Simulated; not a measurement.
All-electron atom: Ge V in [Ar] 3d10.

All-electron calculation, scalar-relativistic Kohn-Sham, HCTH/407, spin-polarised, spherical densities, finite nucleus; Fermi nuclear charge, rms radius 4.0742 fm. Program: a radial shooting solver on a logarithmic mesh with Libxc functionals.

Energy parts (Ry):
| part | energy |
|---|---|
| total | -4192.79068 |
| kinetic | 4268.22488 |
| electron-nucleus | -10003.30143 |
| Hartree | 1702.03366 |
| exchange-correlation | -159.74778 |

Orbitals (lengths in bohr, moments of r in powers of bohr):
orbital,occ.,eigenvalue (Ry),<1/r>,<r^4>
1s,2,-808.9414,32.36,0.00002280
2s,2,-104.5999,7.108,0.004689
2p,6,-91.96851,6.971,0.003431
3s,2,-16.08186,2.286,0.3213
3p,6,-12.20036,2.136,0.4084
3d,10,-5.81494,1.816,0.9105

The highest occupied level is 3d at -79.116 eV. The electron density at the nucleus is 3.197e+04 e/bohr^3 (large components only). The density falls to 0.001 e/bohr^3 at r = 2.34 bohr.

Timing: the calculation behind this needed 0.17 s (wall time) on one thread of Arm Neoverse V2. The host was shared, so the time is rough.
